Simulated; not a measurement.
Results of a calculation; reference values are marked as such.
Problem. Es65+, configuration [Ar] 3d10 4s2 4p4. Code: a radial shooting solver on a logarithmic mesh with Libxc functionals. Model: scalar-relativistic Kohn-Sham, PBEsol, spin-polarised, spherical densities, finite nucleus; open shells are filled with parallel spins first (spin-orbit coupling, left out, can overturn this in heavy ions); Fermi nuclear charge, rms radius 5.85 fm (estimated from 0.836 A^(1/3) + 0.57 fm). Some entries of the table are withheld. Estimate them.

orbital  occ.  eigenvalue (eV)  r(max) (bohr)  <r> (bohr)
1s up       1        -143050.4       0.007068     0.01220
1s down     1        -143046.9       0.007067     0.01220
2s up       1        -30807.70        0.04295     0.05109
2s down     1        -30805.68        0.04296     0.05109
2p up       3        -25670.87        0.03753     0.04864
2p down     3        -25668.03        0.03753     0.04864
3s up       1        -10792.60         0.1213      0.1303
3s down     1        -10789.76         0.1214      0.1303
3p up       3        -9372.084         0.1255      0.1354
3p down     3        -9368.895         0.1255      0.1353
3d up       5        -8321.476         0.1025      0.1229
3d down     5        -8318.516         0.1025      0.1229
4s up       1        -5244.017         0.2562      0.2586
4s down     1        -5230.977         0.2560      0.2585
4p up       3        -4715.085         0.2714         (1)
4p down     1        -4701.865         0.2713         (2)
4d up       0        -4296.149         0.2654      0.2692
4d down     0        -4283.653         0.2652      0.2692
5s up       0        -3085.029         0.4505      0.4341
5s down     0        -3079.139         0.4509      0.4346

Solution. 
(1) 4p up <r> (bohr): 0.2727
(2) 4p down <r> (bohr): 0.2727

Run time: the calculation behind this took 0.17 s on one thread (processor not recorded).
